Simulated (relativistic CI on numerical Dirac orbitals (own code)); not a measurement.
## One change at a time: Mc¹⁰⁸⁺

Base calculation: Dirac-Coulomb-Breit CI, orbitals from a KLI potential per configuration, a model potential for QED, unscaled Slater integrals.

Configurations in the expansion (outside the closed core 1s2): 2s2 2p3, 2s 2p4, 2p5, 2s2 2p2 3s, 2s2 2p2 3p, 2s2 2p2 3d, 2p4 3s, 2s 2p3 3s, 2p4 3p, 2s2 2p2 4s, 2p4 3d, 2s2 2p2 4p, 2s 2p3 3p, 2s2 2p 3s2, 2s2 2p2 4d, 2s2 2p2 4f. Levels of other configurations are missing.

Variants: (1) P86 correlation estimate; (2) QED terms removed; (3) Breit term removed. Shifts of the energy above 2s2 2p3 2P°_3/2, in eV, for the lowest level and the first level of each name with at least 55 % of one term (blank where a level changes its place among those of its configuration and J or its character, or is not in the variant):

```tsv
Level	Base	Δ(1)	Δ(2)	Δ(3)
2s2 2p3 2P°_3/2	0.0	0.0	0.0	0.0
2s2 2p3 4S°_3/2	12987.1	0.0	+14.9	+147.5
2s2 2p3 2D°_5/2	12996.0	0.0	+14.9	+187.1
2s2 2p3 2P°_1/2	13118.0	0.0	+15.0	+134.5
2s 2p4 4P_5/2	13589.3	-0.1	+87.0	+66.0
2s 2p4 2S_1/2	13803.5	-0.1	+87.1	+18.8
2s 2p4 4P_3/2	26680.2	-0.1	+102.2	+178.6
2s 2p4 2D_5/2	26711.2	-0.1	+102.2	+231.9
2s 2p4 2D_3/2	26873.6	-0.1	+102.3	+198.3
2s 2p4 2P_1/2	26878.5	-0.1	+102.3	+179.9
2p5 2P°_3/2	27554.4	-0.3	+173.6	+75.0
2s2 2p2 3s 4P_3/2	32785.7	+1.2	+10.5	+188.1
2s2 2p2 3s 2D_5/2	32792.5	+1.2	+10.4	+224.5
2s2 2p2 3s 2P_1/2	32804.4	+1.2	+10.4	+190.9
```

At this charge energies of transitions that change n are usually good to better than 1 %, and those within a shell (Δn = 0) to a few per cent.

Ionisation energy from the two ground configurations alone: base 42968.7 eV; QED terms removed 42996.6 eV; Breit term removed 43031 eV.

LS names give the leading component of a level, which can be under half, so a name can repeat, a term be missing and a line seem to break the LS rules.

Cost: 4 timed runs behind this needed 0.67 to 1.7 s of wall time each, on one thread (processor not recorded).
